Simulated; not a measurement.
**A barrier at the coupled-cluster level**

Start structure (BNH6O2, singlet), relaxed at PBE0-D4/def2-TZVP:

```xyz
10
angstrom
B 0.5037 0.2575 0.0871
H 0.7453 0.9037 1.0984
O 0.2292 1.0229 -1.0924
O 1.3500 -0.8702 -0.1342
H -1.6835 0.1834 0.7757
N -0.9884 -0.4834 0.4586
H 0.3465 1.9590 -0.9399
H 1.6715 -0.8462 -1.0371
H -1.3253 -0.9346 -0.3871
H -0.8488 -1.1921 1.1708
```

The step: BH₃O₂ ([OH][BH][OH]) + NH₃ → BNH₄O₂ ([NH2][B]([OH])[OH]) + H₂; bonds formed: H2–H5; dative contacts that become bonds: B1–N6; bonds broken: B1–H2, H5–N6. Computed with an electronic-structure code (basis: def2-TZVPP and def2-QZVPP); correlated methods freeze the cores. Extrapolation: Hartree–Fock as exp(−7.88 √X), correlation as X^−2.97. Energies below are by CCSD(T) at an estimated basis limit (MP2 extrapolated from triple and quadruple zeta, plus CCSD(T) − MP2 in triple zeta).

(1) What are the electronic barrier and the energy of the step, from the start structure to the end structure? (To be estimated.)

The T1 diagnostic stays at or below 0.012.

Results:

(1) The calculation gives: Barrier 40.27 kcal/mol; step energy -13.29 kcal/mol (downhill); reverse barrier, their difference, 53.55 kcal/mol. Barrier and step energy count from the start structure, the reverse barrier from the end structure.

The saddle point: One imaginary mode of 1512i cm⁻¹.
| pair | start (Å) | saddle (Å) | end (Å) |
| --- | --- | --- | --- |
| B1–N6 | 1.71 | 1.57 | 1.41 |
| H2–H5 | 2.55 | 1.06 | 0.75 |
| B1–H2 | 1.22 | 1.50 | 3.91 |
| H5–N6 | 1.01 | 1.30 | 3.07 |

Zero-point energy (harmonic, PBE0-D4): ZPE is 51.17 kcal/mol at the start and 46.98 kcal/mol at the saddle, so the barrier goes from 40.27 to 36.07 kcal/mol.

The step is the kind of exchange with an N–H group that builds nitride films in atomic layer and chemical vapour deposition.

Labels in which every atom is bracketed show which atoms are joined, not bond orders.

For scale, one of the runs: CCSD(T)/def2-TZVPP, 208 basis functions, launched by `dft run in.yaml --threads 4 --pin off --events-out ev --progress --plain --max-ram 9574MiB`. Time: 58 s of wall clock on 4 CPU threads of an Arm Neoverse V1; the host was shared. Peak host memory: 3.1 GiB.
